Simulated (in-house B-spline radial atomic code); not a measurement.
# Md2+: [Rn] (5f5/2)5 (5f7/2)8 (an excited or competing configuration)

All numbers are computed (Dirac-Hartree-Fock, average of the jj configuration; Fermi nucleus of rms radius 5.89206 fm) with an all-electron radial atomic-structure program (B-spline basis), not measured.

Screening seen three ways: the hydrogenic charge with the same mean radius, Z_r = [3n² - l(l+1)]/(2<r>), the one with the same energy, Z_e = n√(-2ε), and Slater's rules. Values are occupation-weighted means over j. An effective charge above Z reflects the relativistic contraction of the inner shells.

```
shell  electrons   ε (eV)  <r> (bohr)     Z_r     Z_e  Slater
   1s          2  -146690     0.01181  127.00  103.83  100.70
   2s          2   -28639     0.04864  123.36   91.76   96.85
   2p          6   -23579      0.0465  107.53   83.26   96.85
   3s          2  -7541.2      0.1273  106.09   70.63   89.75
   3p          6  -6127.1      0.1326   94.30   63.66   89.75
   3d         10  -4800.1      0.1232   85.21   56.35   79.85
   4s          2  -2079.9      0.2744   87.46   49.46   73.25
   4p          6  -1606.3      0.2966   77.54   43.46   73.25
   4d         10  -1108.6      0.3094   67.86   36.11   61.85
   4f         14  -647.31      0.2994   60.12   27.59   50.45
   5s          2  -507.26      0.5609   66.86   30.53   43.35
   5p          6  -351.05      0.6303   57.91   25.40   43.35
   5d         10   -178.2      0.7356   46.90   18.10   29.85
   6s          2  -88.262       1.252   43.14   15.28   12.20
   6p          6  -48.394        1.56   33.97   11.32   12.20
   5f         13  -27.659       1.064   29.61    7.13   18.80
```

The least bound orbital is 5f7/2 at -26.88 eV, while the most diffuse is 6p3/2 (<r> = 1.651 bohr against 1.079 bohr): energy order and size order differ.

For the 1s electron the small component carries 15.9 % of the norm, the zero-frequency Breit interaction raises the level by 713 eV, self-energy by 518.4 eV, and vacuum polarisation lowers it by 149.9 eV.

Run time: the calculation behind this took 2.3 s on one thread (processor not recorded).
